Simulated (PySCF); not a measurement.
Caution: the highest occupied level lies above zero, a sign of self-interaction error and of too few diffuse functions. This triplet is an excited state, 0.57 eV above the relaxed singlet at the level frozen-core CCSD(T)/aug-cc-pVTZ.

Z-matrix (Å, degrees):
```
C
O 1 1.2396
H 1 1.1375 2 116.45
Al 1 1.9819 3 107.87 2 -180.00
H 4 1.6367 1 110.56 3 0.00
```
Charge -1, spin multiplicity 3.

Question: Estimate the highest occupied spin orbital and total energy that PBE-D3(BJ)/def2-TZVPD // B3LYP-D3(BJ)/def2-TZVPD (PySCF) returns for this input.

Answer: 
```json
{
 "highest_occupied_spin_orbital": "1.18 eV",
 "total_energy": "-356.7141 Ha"
}
```
